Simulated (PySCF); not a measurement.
# Ionisation energy of Po by level of theory

Po [Xe] 4f14 5d10 6s2 6p4 (3P) → Po⁺ [Xe] 4f14 5d10 6s2 6p3 (4S), as a difference of total energies. All numbers are calculated (PySCF 2.14, scalar relativity by spin-free X2C-1e, in aug-cc-pVTZ-DK3 (9s8p6d3f, 84 functions)). Correlated levels: valence: [Xe] 4f14 5d10 frozen. The calculations carry no spin-orbit coupling.

```tsv
method	ionisation energy (eV)
UHF	7.270
MP2 (valence)	7.903
SCS-MP2 (valence)	7.960
CCSD (valence)	8.021
CCSD(T) (valence)	8.053
```

Question: How much does correlation contribute at CCSD(T) (valence)?

Answer: 8.053 − (7.270) = 0.783 eV, measured against UHF.

Spin-orbit coupling is strong in these open shells (close to jj coupling). The scalar numbers leave it out and a first-order estimate fails, so it can dominate the gap to the real levels.

Errors of the correlated levels include the incompleteness of this basis and the frozen core.

For comparison: 8.418 eV (measured; NIST Atomic Spectra Database, ionization energies).
